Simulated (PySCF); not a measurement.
Precursor series Ta Cl-F. Isolated molecules, 0 K electronic values unless said otherwise.

The dipole moment from two functionals at the same geometries (PBE-D3(BJ)/def2-SVP), both in PySCF: PBE-D3(BJ)/def2-TZVP and B3LYP-D3(BJ)/def2-TZVP. B3LYP has the VWN-RPA correlation part, as in Gaussian. The dipole depends on the isomer and shape. All are trigonal bipyramids but [Ta(Cl)(F)4], which is a square pyramid with Cl at the apex. F sits on one axial site in [Ta(Cl)4(F)], on one axial and one equatorial site in [Ta(Cl)3(F)2], and on both axial sites and one equatorial site in [Ta(Cl)2(F)3]. The jump in dipole at 4 F thus goes with a change of shape as well as of ligand. 

```tsv
species	PBE-D3(BJ)/def2-TZVP (D)	B3LYP-D3(BJ)/def2-TZVP (D)
0 of 5 Cl replaced by F ([Ta(Cl)5])	0.00	0.00
1 of 5 Cl replaced by F ([Ta(Cl)4(F)])	0.15	0.24
2 of 5 Cl replaced by F ([Ta(Cl)3(F)2])	0.68	0.82
3 of 5 Cl replaced by F ([Ta(Cl)2(F)3])	0.68	0.82
4 of 5 Cl replaced by F ([Ta(Cl)(F)4])	1.47	1.65
5 of 5 Cl replaced by F	0.00	0.00
```

Over these rows, PBE-D3(BJ) minus B3LYP-D3(BJ): mean -0.09 D, from -0.19 D to 0.00 D.
